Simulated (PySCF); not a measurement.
PySCF input file for Ga(Cl)3(OH2) (Cl₃GaH₂O), SMILES O.[Cl][Ga]([Cl])[Cl] (of its parts, which are bonded in the computed structure), neutral, multiplicity 1, PBE-D3(BJ)/def2-SVP. The structure is a stationary point at PBE-D3(BJ)/def2-SVP. The structure was generated by enumeration; whether it is a known compound was not checked.

```python
import numpy as np
from pyscf import gto, scf, dft, df
from pyscf.hessian import thermo

mol = gto.M(
    atom='''
    Ga    0.06837576   -0.05805895   -0.00000001
    Cl   -0.99817519   -0.47635419   -1.85426019
    Cl    2.21886489   -0.11225419   -0.00000014
    Cl   -0.99817495   -0.47635420    1.85426031
    O    -0.47194592    1.97755578    0.00000004
    H    -1.06341587    2.04187252    0.78297613
    H    -1.06341598    2.04187252   -0.78297598
    ''',
    basis='def2-SVP',
    charge=0,
    spin=0,
    max_memory=1600,
    verbose=3,
)
mf = dft.RKS(mol, xc='pbe').density_fit(auxbasis='def2-universal-jkfit')
mf.disp = 'd3bj'
mf.grids.level = 3
mf.conv_tol = 1e-11
mf.max_cycle = 100
mf.kernel()

# [left out here: the lines that compute and print the analytic Hessian (its translational invariance restored by hand, since the grid's response is missing), thermochemistry and intensities]
```

Output:

```
converged SCF energy = -3380.40469287969

WARN: DFTD3 does not support analytical Hessian, using finite difference


WARN: Mole.unit (angstrom) is changed to Bohr

Mode                                 0                   1                   2
Irrep
Freq [cm^-1]                       97.1737            103.6164            114.7899
Reduced mass [au]                   4.9850             10.3870             19.1861
Force const [Dyne/A]                0.0277              0.0657              0.1490
Char temp [K]                     139.8114            149.0809            165.1571
Normal mode                   x     y     z       x     y     z       x     y     z
       0  Ga                -0.00  0.00 -0.03    0.01 -0.01 -0.00   -0.00 -0.00  0.05
       1  Cl                 0.02 -0.06 -0.01   -0.05 -0.03  0.05    0.07  0.01  0.01
       2  Cl                -0.00 -0.00 -0.02    0.01  0.07 -0.00   -0.00  0.00 -0.11
       3  Cl                -0.02  0.06 -0.01   -0.05 -0.03 -0.05   -0.07 -0.01  0.01
       4   O                -0.00 -0.00  0.18    0.14  0.02  0.00    0.00  0.00 -0.01
       5   H                 0.04 -0.17  0.22    0.15  0.08 -0.00   -0.08  0.04 -0.08
       6   H                -0.04  0.17  0.22    0.15  0.08  0.00    0.08 -0.04 -0.08
Mode                                 3                   4                   5
Irrep
Freq [cm^-1]                      127.8685            147.2113            257.0663
Reduced mass [au]                  11.2575             16.3346              1.0645
Force const [Dyne/A]                0.1084              0.2086              0.0414
Char temp [K]                     183.9744            211.8043            369.8612
Normal mode                   x     y     z       x     y     z       x     y     z
       0  Ga                 0.05  0.03  0.00    0.02 -0.07  0.00   -0.00  0.00  0.00
       1  Cl                -0.05 -0.00  0.06   -0.03  0.07 -0.01    0.02  0.00  0.00
       2  Cl                 0.05 -0.04 -0.00    0.02  0.05 -0.00   -0.00 -0.00 -0.01
       3  Cl                -0.05 -0.00 -0.06   -0.03  0.07  0.01   -0.02 -0.00  0.00
       4   O                -0.11 -0.01 -0.00   -0.02 -0.08 -0.00    0.00 -0.00 -0.05
       5   H                -0.12 -0.12 -0.00   -0.03 -0.13 -0.00    0.55  0.22  0.35
       6   H                -0.12 -0.12  0.00   -0.03 -0.13  0.00   -0.55 -0.22  0.35
Mode                                 6                   7                   8
Irrep
Freq [cm^-1]                      327.9244            352.0307            416.0585
Reduced mass [au]                   9.2270             22.7835             25.3121
Force const [Dyne/A]                0.5846              1.6635              2.5816
Char temp [K]                     471.8102            506.4938            598.6155
Normal mode                   x     y     z       x     y     z       x     y     z
       0  Ga                 0.00 -0.06 -0.00    0.00  0.00  0.00   -0.00 -0.00  0.07
       1  Cl                 0.02  0.01  0.03   -0.04 -0.02 -0.08   -0.04 -0.02 -0.08
       2  Cl                -0.01 -0.00  0.00    0.09 -0.00 -0.00    0.00 -0.00  0.00
       3  Cl                 0.02  0.01 -0.03   -0.04 -0.02  0.08    0.04  0.02 -0.08
       4   O                -0.06  0.19 -0.00   -0.02  0.08 -0.00   -0.00 -0.00  0.03
       5   H                -0.07  0.16 -0.01   -0.02  0.08 -0.00    0.01  0.09  0.03
       6   H                -0.07  0.16  0.01   -0.02  0.08  0.00   -0.01 -0.09  0.03
Mode                                 9                  10                  11
Irrep
Freq [cm^-1]                      436.3707            583.1213            663.6430
Reduced mass [au]                  24.7244              1.2349              1.1431
Force const [Dyne/A]                2.7739              0.2474              0.2966
Char temp [K]                     627.8402            838.9818            954.8345
Normal mode                   x     y     z       x     y     z       x     y     z
       0  Ga                -0.07 -0.00 -0.00   -0.02  0.00  0.00   -0.00  0.00 -0.02
       1  Cl                 0.02  0.01  0.04    0.01 -0.00  0.00    0.00 -0.01  0.01
       2  Cl                 0.11 -0.00 -0.00    0.01  0.00 -0.00    0.00 -0.00  0.00
       3  Cl                 0.02  0.01 -0.04    0.01 -0.00 -0.00   -0.00  0.01  0.01
       4   O                -0.01 -0.04 -0.00    0.05  0.08 -0.00    0.00  0.00  0.07
       5   H                 0.02  0.09  0.01   -0.09 -0.63 -0.03   -0.14  0.64 -0.10
       6   H                 0.02  0.09 -0.01   -0.09 -0.63  0.03    0.14 -0.64 -0.10
Mode                                12                  13                  14
Irrep
Freq [cm^-1]                     1552.4274           3581.1415           3674.3770
Reduced mass [au]                   1.0788              1.0454              1.0822
Force const [Dyne/A]                1.5318              7.8992              8.6085
Char temp [K]                    2233.5975           5152.4653           5286.6104
Normal mode                   x     y     z       x     y     z       x     y     z
       0  Ga                 0.00  0.00  0.00   -0.00  0.00 -0.00    0.00  0.00 -0.00
       1  Cl                 0.00  0.00 -0.00   -0.00 -0.00 -0.00    0.00 -0.00  0.00
       2  Cl                 0.00 -0.00  0.00    0.00 -0.00  0.00    0.00  0.00  0.00
       3  Cl                 0.00  0.00  0.00   -0.00 -0.00  0.00   -0.00  0.00  0.00
       4   O                 0.06 -0.02 -0.00   -0.05  0.01 -0.00   -0.00  0.00  0.07
       5   H                -0.52  0.12 -0.42    0.39 -0.06 -0.57    0.41 -0.06 -0.54
       6   H                -0.52  0.12  0.42    0.39 -0.06  0.57   -0.41  0.06 -0.54
temperature 298.1500 [K]
pressure 101325.00 [Pa]
Rotational constants [GHz] 1.52045 1.49144 1.01791
Symmetry number 1
Zero-point energy (ZPE) 0.02833 [Eh]   74376.745 [J/mol]
                           tot       elec      trans        rot        vib
Entropy [J/mol/K]       391.113      0.000    174.451    122.685     93.978
Cv [J/mol/K]            106.381      0.000     12.472     12.472     81.438
Cp [J/mol/K]            114.696      0.000     20.786     12.472     81.438
Internal energy [J/mol]                      3718.434   3718.434  89075.985
Internal energy [Eh]   -3380.36793  -3380.40469
Enthalpy [J/mol]                             6197.391   3718.434  89075.985
Enthalpy [Eh]          -3380.36699
Gibbs free energy [J/mol]                  -45815.047 -32859.993  61056.537
Gibbs free energy [Eh] -3380.41140
mode   freq/cm-1   IR/(km/mol)
   1       97.17         0.289
   2      103.62         5.283
   3      114.79         2.105
   4      127.87         7.426
   5      147.21        35.341
   6      257.07        56.387
   7      327.92        18.040
   8      352.03         1.019
   9      416.06        69.643
  10      436.37        77.435
  11      583.12       352.292
  12      663.64        17.595
  13     1552.43        66.076
  14     3581.14        44.273
  15     3674.38       137.272
max |gradient| / (hartree/bohr): 7.222730389690903e-05
APT charges: [ 1.5703 -0.543  -0.5048 -0.543  -0.6113  0.316   0.316 ]
```

The calculation finished and met its thresholds.
